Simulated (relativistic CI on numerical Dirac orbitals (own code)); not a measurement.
Radial Dirac CI calculation of Mg X.

Command:

```sh
python run_levels.py task.json out
```

Input:

```
atom Mg  Z=12  charge=9  electrons=3
nucleus A=24  rms_radius_fm=3.9741
hamiltonian dirac-coulomb  breit=on  qed=on  c_scale=1
orbitals kli  potential=per-configuration
slater_scale 1
correlation none
mixing on
grid step=0.0125 r_max=10.3
scf mixing=0.4 start=green max_iterations=150 tolerance=2e-08 node_fill=0.05
configurations
  [He] 2s
  [He] 2p
  [He] 3s
  [He] 3p
  [He] 3d
end
```

Output:

```
SCF 1: [He] 2s
 iter      energy (Ha)   residual   last orbital (Ha)
    1      -150.065319   9.36e-01    -15.57945
    2      -150.261879   5.56e-01    -14.69343
    3      -150.369281   8.09e-03    -13.50819
    4      -150.369263   2.21e-03    -13.49213
    5      -150.369272   1.30e-05    -13.48860
    6      -150.369272   7.99e-07    -13.48861
    7      -150.369272   9.19e-09    -13.48861
SCF 2: [He] 2p
 iter      energy (Ha)   residual   last orbital (Ha)
    1      -149.199539   9.84e-01    -15.45677
    2      -149.474748   5.82e-01    -14.29356
    3      -149.622490   1.22e-02    -12.77385
    4      -149.622728   3.64e-03    -12.75585
    5      -149.622729   3.23e-05    -12.74985
    6      -149.622729   2.06e-06    -12.74986
    7      -149.622729   1.50e-07    -12.74986
    8      -149.622729   3.57e-10    -12.74986
SCF 3: [He] 3s
 iter      energy (Ha)   residual   last orbital (Ha)
    1      -142.558174   9.09e-01     -6.32393
    2      -142.652495   5.41e-01     -6.11771
    3      -142.704260   3.44e-03     -5.83526
    4      -142.704271   1.81e-03     -5.83441
    5      -142.704285   2.10e-05     -5.83281
    6      -142.704284   2.04e-06     -5.83280
    7      -142.704285   8.44e-08     -5.83280
    8      -142.704285   1.43e-09     -5.83280
SCF 4: [He] 3p
 iter      energy (Ha)   residual   last orbital (Ha)
    1      -142.341485   9.40e-01     -6.22999
    2      -142.441562   5.58e-01     -5.97649
    3      -142.498996   7.60e-03     -5.63623
    4      -142.499041   4.35e-03     -5.63425
    5      -142.499080   1.56e-04     -5.63142
    6      -142.499080   3.49e-05     -5.63138
    7      -142.499080   2.00e-07     -5.63138
    8      -142.499080   3.02e-08     -5.63138
    9      -142.499080   1.44e-09     -5.63138
SCF 5: [He] 3d
 iter      energy (Ha)   residual   last orbital (Ha)
    1      -142.241064   8.44e-01     -6.02328
    2      -142.363271   4.99e-01     -5.82036
    3      -142.426727   3.52e-03     -5.56654
    4      -142.426750   7.12e-04     -5.55988
    5      -142.426750   1.44e-05     -5.55865
    6      -142.426750   1.80e-07     -5.55866
    7      -142.426750   9.23e-08     -5.55866
    8      -142.426750   1.02e-10     -5.55866
orbital energies (Ha): 1s -61.1017  2s -13.4886
configuration averages (Ha): Dirac-Coulomb, Breit, QED
  2s                            -150.369272    0.022922    0.020509
  2p                            -149.622729    0.023109    0.019418
  3s                            -142.704285    0.021729    0.019778
  3p                            -142.499080    0.021798    0.019463
  3d                            -142.426750    0.021291    0.019489
levels: no., configuration, term, J, E (cm-1), weight
   1 2s                     2S   1/2              0.0  1.00
   2 2p                     2P*  1/2         161017.6  1.00
   3 2p                     2P*  3/2         164957.4  1.00
   4 3s                     2S   1/2        1681809.5  1.00
   5 3p                     2P*  1/2        1726025.9  1.00
   6 3p                     2P*  3/2        1727176.0  1.00
   7 3d                     2D   3/2        1742344.3  1.00
   8 3d                     2D   5/2        1742704.3  1.00
lowest total energy -150.325841 Ha
end: converged
```

Against the reference input this run has: nuclear radius 3.9741 fm. The reference run ends at -150.325892 Ha with Breit and QED terms. With a changed speed of light or nuclear radius the levels are not those of the real ion, and the QED model is not rescaled.
